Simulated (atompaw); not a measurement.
How hard is this chlorine PAW (atompaw) potential?

Cl, PAW, made with atompaw 4.2.0.5 (LDA (PW92), scalar-relativistic). Core [Ne], reference 3s2 3p4 (charge +1). Waves: 3s (bound): rc 1.50 bohr; 3s channel at -2 Ry: rc 1.50 bohr; 3p (bound): rc 1.50 bohr; 3p channel at -0.45 Ry: rc 1.50 bohr. Local part: troulliermartins scheme with l = 2 at -0.5 Ry, radius 1.10 bohr. Core correction: smooth core density matched at 1.05 bohr. Augmentation charge: besselshape compensation charge, radius 1.20 bohr; PAW radius 1.50 bohr; waves and projectors: custom rrkj gramschmidtortho.

The pseudo-atom Hamiltonian at the reference potential is diagonalised in spherical Bessel functions j_l(qr) that vanish at 20 bohr, with q² up to the cutoff. All-electron valence levels (Ry): 3s -2.3565, 3p -1.4339.

How do the lowest levels (Ry) of each channel move with the cutoff, and are there ghosts?

```csv
cutoff (Ry),s #1,s #2,p #1,d #1,f #1,f #2,Σ f·Δε (mRy)
8,-2.3554,-0.4107,-1.3052,-0.2194,-0.0447,0.0599,517.7
10,-2.3562,-0.4108,-1.3582,-0.2284,-0.0447,0.0599,303.8
12,-2.3562,-0.4108,-1.3914,-0.2366,-0.0447,0.0599,171.0
15,-2.3563,-0.4109,-1.4172,-0.2441,-0.0447,0.0598,67.8
18,-2.3563,-0.4110,-1.4252,-0.2541,-0.0447,0.0598,35.6
21,-2.3563,-0.4110,-1.4295,-0.2600,-0.0447,0.0598,18.5
25,-2.3564,-0.4110,-1.4324,-0.2653,-0.0447,0.0598,6.8
30,-2.3564,-0.4110,-1.4335,-0.2723,-0.0447,0.0598,2.4
35,-2.3565,-0.4110,-1.4339,-0.2784,-0.0447,0.0598,0.8
40,-2.3565,-0.4111,-1.4339,-0.2836,-0.0447,0.0598,0.4
45,-2.3565,-0.4111,-1.4340,-0.2866,-0.0447,0.0598,0.3
400,-2.3566,-0.4111,-1.4340,-0.2999,-0.0447,0.0598,0.0
```

Result: no extra level below or beside the all-electron valence levels (s, p, d, f tested); 10 mRy is reached at 25 Ry and 1 mRy at 35 Ry.

Cost: the atompaw run behind this needed 0.71 s of wall time on one thread (processor not recorded).
